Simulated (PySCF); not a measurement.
C$_{3}$H$_{9}$Ga, singlet, at a GFN2-xTB geometry (such geometries of metal compounds can be far from the true shape). Base run: DF-R2SCAN/def2-SV(P) in PySCF.

PySCF was given this input:
```python
from pyscf import gto, scf, dft

mol = gto.M(
    atom='''
Ga    0.00000529    0.00007777    0.00001707
C    -1.41606143   -1.46777541   -0.15992464
H    -1.48153476   -1.83989675   -1.18661644
H    -2.40675752   -1.08845087    0.10745406
H    -1.19263554   -2.31657722    0.49209008
C    -0.18761026    1.72486456   -1.08412653
H     0.68547600    1.88408692   -1.72381582
H    -0.26582509    2.59518349   -0.42578806
H    -1.07487761    1.70536745   -1.72277656
C     1.60364150   -0.25727270    1.24402790
H     2.25803039    0.61864670    1.24542668
H     2.20028467   -1.12270684    0.94083315
H     1.27785633   -0.43696259    2.27280363
''',
    basis='def2-sv(p)',
    verbose=4,
)

mf = dft.RKS(mol)
mf.xc = 'r2scan'
mf = mf.density_fit(auxbasis='def2-universal-jkfit')
mf.kernel()
```

Variants of this job, named by their change:

```csv
change,ΔE vs base (eV),<S^2>,SCF cycles,outcome
base,0.00,0.000,9,converged
charge = 0; multiplicity = 5,9.97,6.011,11,converged
charge = -1; multiplicity = 2; reference = restricted open-shell,0.94,0.750,10,converged
reference = unrestricted,0.00,0.000,10,converged
charge = 2; multiplicity = 1,-,-,50,not converged
charge = -1; multiplicity = 2,0.90,0.757,10,converged
charge = 1; multiplicity = 4,(withheld),(withheld),11,converged
charge = 1; multiplicity = 4; reference = restricted open-shell,13.71,3.750,10,converged
charge = 1; multiplicity = 2,-,-,50,not converged
charge = 0; multiplicity = 3,-,-,50,not converged
```

**Question.** What belongs in the gaps?

**Answer.** 
- charge = 1; multiplicity = 4, ΔE vs base (eV): 13.62
- charge = 1; multiplicity = 4, <S^2>: 3.758

Open shells are given as the SCF converged; they aren't shown to be the lowest states, and a large step between rows can be another state.

All states are at the same geometry, so the differences are vertical. Another spin state of an ion may lie lower. Anions depend strongly on diffuse functions, and one that lies above the neutral species isn't bound at this level. A row whose <S^2> is well above S(S+1) is a mixture of spin states.
